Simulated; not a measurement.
Computed with an electronic-structure code on PBE0-D4/def2-TZVP structures; ΔE is electronic, products minus reactants. CCSD(T)/CBS is the MP2 limit (def2-TZVPP, def2-QZVPP) plus CCSD(T) − MP2 in def2-TZVPP, frozen cores. This one scheme is used for every species. Functionals use def2-TZVPP. B3LYP here is the variant with VWN-RPA as its local correlation; programs differ in this. For Ge outer-core shells are correlated without core-valence functions, which leaves a few kJ/mol of doubt a bond. Scalar relativity is left out up to krypton. One conformer a species, not always the lowest.

`CC(C)BO` + `CC(C)[O][Ge][OH]` → `CC(C)[O][Ge][O]C(C)C` + `BO`  (substitution at a C–B bond)

(1) Is it downhill or uphill in electronic energy at CCSD(T)/CBS, and by how much? (An estimate is asked.)

(2) What do these levels give: r2SCAN-D4, PBE0-D4, B3LYP-D4, ωB97M-V, B2PLYP, PBE, PBE0, HF/def2-TZVPP, SCS-MP2/def2-TZVPP, CCSD/def2-TZVPP, SCS-MP2/def2-QZVPP, HF/CBS(def2)? (An estimate is asked.)

Largest T1 diagnostic among the species: 0.014.

Results:

(1) The calculation gave: Uphill: ΔE = +0.57 eV.

(2) Computed: r2SCAN-D4 0.58, PBE0-D4 0.61, B3LYP-D4 0.50, ωB97M-V 0.58, B2PLYP 0.55, PBE 0.64, PBE0 0.65, HF/def2-TZVPP 0.48, SCS-MP2/def2-TZVPP 0.53, CCSD/def2-TZVPP 0.56, SCS-MP2/def2-QZVPP 0.55, HF/CBS(def2) 0.48 eV.

In def2-TZVPP, CCSD(T) changes the Hartree–Fock value by +0.06 eV (the triples alone add −0.01 eV) and MP2 changes it by +0.10 eV. The D4 term adds −0.06 eV with B3LYP and −0.04 eV with PBE0; it sums over pairs of atoms, weighted by their polarisabilities, and B3LYP, whose exchange is more repulsive, gets the larger term.

Wall times of runs on species here (5 to 23 atoms): PBE0-D4/def2-TZVPP single point (4 runs), 0.65 to 3.2 s each on 2 to 4 threads, plus one NVIDIA H100 GPU for 2 of the runs; PBE0-D4/def2-TZVP vibrational analysis (2 runs), 13 s to 3.2 min each on 2 to 4 threads. They ran on AMD EPYC 7R13 or Arm Neoverse V1 (where recorded). Some hosts and some GPUs were shared, and the program was a development build.
